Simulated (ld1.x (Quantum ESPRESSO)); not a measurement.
**La (Z = 57) TM: all-electron and pseudo phase curves**

```
Element                 : lanthanum
Generator               : ld1.x (Quantum ESPRESSO) 7.5
Type                    : norm-conserving Troullier–Martins (Kleinman–Bylander form)
Functional              : Wu–Cohen
Relativity              : scalar-relativistic
Frozen core             : [Kr] 4d10
Valence charge          : 11
Reference configuration : 4f0 5s2 5p6 5d1 6s2 6p0
Partial waves           : 5p (bound): rc 2.55 bohr; 5d (bound): rc 2.30 bohr; 4f (bound, empty): rc 1.30 bohr; 5s (bound): rc 1.70 bohr
Local potential         : the s channel
Core correction         : Bessel-smoothed model core inside 1.20 bohr
```

Occupied shells without a wave of their own: 6s. They enter only through the test configuration that unscreens the potential, and ld1.x also counts them in the model core charge.

The phase is arctan(r·u′/u) with u = r·R(r), unwrapped; energies in Ry, scanned from -5 to 5 Ry. A pole is an energy at which the radial function vanishes at the test radius. The pseudo phase is shifted by a multiple of π to meet the all-electron one at the reference energy, and phase errors are pseudo minus all-electron; the curves can meet again beyond the range given. Levels narrower than the energy grid can be missing from the lists of poles.

```
channel  radius (bohr)  reference energy (Ry)  poles, all-electron  poles, pseudo  unbroken range about the reference energy with phases within 0.05 rad  phase error 1 Ry above the reference energy (rad)
      s           2.75                  -2.86          -2.65, 4.27    -2.65, 3.81                                                              below 0.2                                             -0.001
      p           2.75                  -1.65                -1.20          -1.20                                                              below 1.1                                             -0.003
      d           2.75                  -0.23                 1.05           1.04                                                              below 3.1                                             -0.002
      f           2.75                  -0.32          -0.22, 4.00    -0.22, 4.40                                                              below 1.2                                             +0.011
```

ld1.x takes every shell without a wave as core, so the model core holds the 6s electrons as well and exchange and correlation see them twice. This cancels in the reference configuration, but the file is broken for other ones, and its errors say nothing about a proper core correction.

Phases in the s channel:

| E (Ry) | all-electron | pseudo |
| --- | --- | --- |
| -5.00 | 1.369 | 1.369 |
| -4.74 | 1.358 | 1.358 |
| -4.48 | 1.344 | 1.344 |
| -4.22 | 1.327 | 1.326 |
| -3.96 | 1.301 | 1.301 |
| -3.70 | 1.260 | 1.259 |
| -3.44 | 1.175 | 1.174 |
| -3.18 | 0.857 | 0.856 |
| -2.92 | -1.121 | -1.121 |
| -2.66 | -1.564 | -1.564 |
| -2.40 | -1.667 | -1.667 |
| -2.14 | -1.719 | -1.720 |
| -1.88 | -1.756 | -1.757 |
| -1.62 | -1.788 | -1.789 |
| -1.36 | -1.820 | -1.822 |
| -1.10 | -1.854 | -1.858 |
| -0.84 | -1.895 | -1.900 |
| -0.58 | -1.947 | -1.955 |
| -0.32 | -2.016 | -2.030 |
| -0.06 | -2.116 | -2.140 |
| 0.20 | -2.272 | -2.318 |
| 0.46 | -2.535 | -2.630 |
| 0.72 | -2.978 | -3.144 |
| 0.98 | -3.533 | -3.703 |
| 1.24 | -3.953 | -4.071 |
| 1.50 | -4.200 | -4.279 |
| 1.76 | -4.347 | -4.404 |
| 2.02 | -4.441 | -4.486 |
| 2.28 | -4.506 | -4.544 |
| 2.54 | -4.554 | -4.587 |
| 2.80 | -4.591 | -4.622 |
| 3.06 | -4.621 | -4.650 |
| 3.32 | -4.646 | -4.674 |
| 3.58 | -4.667 | -4.695 |
| 3.84 | -4.685 | -4.715 |
| 4.10 | -4.702 | -4.733 |
| 4.36 | -4.717 | -4.751 |
| 4.62 | -4.732 | -4.768 |
| 4.88 | -4.746 | -4.787 |

Time and hardware: the calculation behind this needed 5.3 s (wall time) on one thread (processor not recorded).
